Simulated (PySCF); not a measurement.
**How methods differ on the ionisation energy of Sg⁷⁴⁺**

Sg⁷⁴⁺ [Ar] 3d10 4s2 4p2 (3P) → Sg⁷⁵⁺ [Ar] 3d10 4s2 4p1 (2P), as a difference of total energies. Computed with PySCF 2.14 in an uncontracted even-tempered set (17 s from 14 bohr⁻², ratio 2.5; 11 p from 18 bohr⁻², ratio 2.5; 7 d from 32 bohr⁻², ratio 2.5; 4 f from 83 bohr⁻², ratio 2.7; 4 g from 120 bohr⁻², ratio 2.7), with no relativity, point nucleus. Correlated levels: outer shells: [Ne] frozen; virtual orbitals above 40 to 60 times the deepest correlated orbital energy dropped. The calculations carry no spin-orbit coupling.

```
                method  ionisation energy (eV)
                   UHF                  5598.8
                   LDA                  5602.7
                   PBE                  5602.0
                  PBE0                  5601.6
                r2SCAN                  5601.5
                 TPSSh                  5601.4
                  BP86                  5602.6
    MP2 (outer shells)                  5599.8
SCS-MP2 (outer shells)                  5599.5
```

Spin-orbit coupling is strong in these open shells (close to jj coupling). The scalar numbers leave it out and a first-order estimate fails, so it can dominate the gap to the real levels.

The gap to the reference is mostly relativistic.

For comparison: 6460 ± 90 eV (theoretical estimate listed by NIST; NIST Atomic Spectra Database, ionization energies).
